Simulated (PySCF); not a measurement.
**C$_{7}$H$_{8}$ClFSi: full NMR table**

| Property | Result |
| --- | --- |
| Formula | C7H8ClFSi |
| SMILES | C=C(Cl)C#C[Si@@H](F)/C=C/C |
| Point group of the computed structure | C1 |
| Degrees of unsaturation | 4 |
| Carbon signals | 7 |
| Proton signals | 6 |

Structure with atom numbers: `[CH2:1]=[C:2]([Cl:3])[C:4]#[C:5][Si@@H:6]([F:7])/[CH:8]=[CH:9]/[CH3:10]`. Each H is labelled by its parent atom. Ha(C1) is cis to Cl3; Hb(C1) is trans to Cl3.

PySCF 2.14.0 with density-fitted response routines calculation with PBE0/pcSseg-1 with gauge-including orbitals and GFN2-xTB geometry; gas phase, equivalent nuclei averaged, relativity neglected, single conformer.

Chemical shifts δ = σref − σ; 1H, 13C, 29Si vs TMS; 19F against CFCl3, all at this level.

| carbon | δC, type | δH (multiplicity) | HMBC from (2–3 bonds) | span of the C tensor (ppm) |
| --- | --- | --- | --- | --- |
| C1 | 132.0, CH2 | Hb(C1) 6.11 (m); Ha(C1) 5.99 (m) | – | 213 |
| C2 | 132.6, C | – | Hb(C1), Ha(C1) | 171 |
| C4 | 107.4, C | – | Hb(C1), Ha(C1), H(Si6) | 299 |
| C5 | 102.6, C | – | H(C8), H(Si6) | 198 |
| C8 | 130.1, CH | 5.98 (m) | H(C9), H(Si6), H(C10) | 190 |
| C9 | 159.7, CH | 6.54 (m) | H(C8), H(Si6), H(C10) | 271 |
| C10 | 27.3, CH3 | 2.07 (d) | H(C9), H(C8) | 40 |

Other nuclei:
| atoms | nucleus | environment | δ (ppm) | σ (ppm) |
| --- | --- | --- | --- | --- |
| H(Si6) | 1H | hydrogen on a silicon bonded to 2 C, F | 5.39 | 26.33 |
| F7 | 19F | fluorine bonded to Si | -199.4 | 370.3 |
| Si6 | 29Si | silicon bonded to 2 C, F, H | -26.3 | 375.5 |

Carbon types of the structure: 3 × C, 2 × CH, 1 × CH2, 1 × CH3, leaving 1 H on heteroatoms. δC 159.7, 130.1: alkene CH; as expected for a trigonal carbon in a double bond. δC 132.6: fully substituted alkene carbon; an sp2 carbon of a C=C bond. δC 132.0: terminal =CH2 carbon; as expected for a trigonal carbon in a double bond. δC 107.4, 102.6: alkyne carbon. δH 6.11, 5.99: hydrogen on a terminal =CH2 carbon; olefinic region.

Carbons that carry Cl, above all several Cl atoms, come out too deshielded, partly because spin–orbit coupling is missing. Splittings by 19F in the carbon and heteronuclear signals aren't shown, as no couplings were computed. Shifts are as computed. Against solution values, carbons near 30 ppm lie about +3 ppm off and those near 130 ppm about +5 ppm; carbons on Cl a further +6 ppm. Of 1309 compounds with measured shifts, 239 miss one by over three times the rms of a fit or turn the order of signals round; such compounds aren't used in these exercises. Unscaled 19F shifts against computed CFCl3 carry errors that often reach 10 to 50 ppm. Multiplicities follow the n + 1 count of equivalent neighbours, as no J values were calculated; m marks all less simple cases, F and P coupling included.

Timing: the PBE0/pcSseg-1 NMR shielding run behind this (18 atoms in its input) needed 1.9 min on one thread of Arm Neoverse N1, with a peak memory of 1 GiB. The host was shared, so the time is rough.
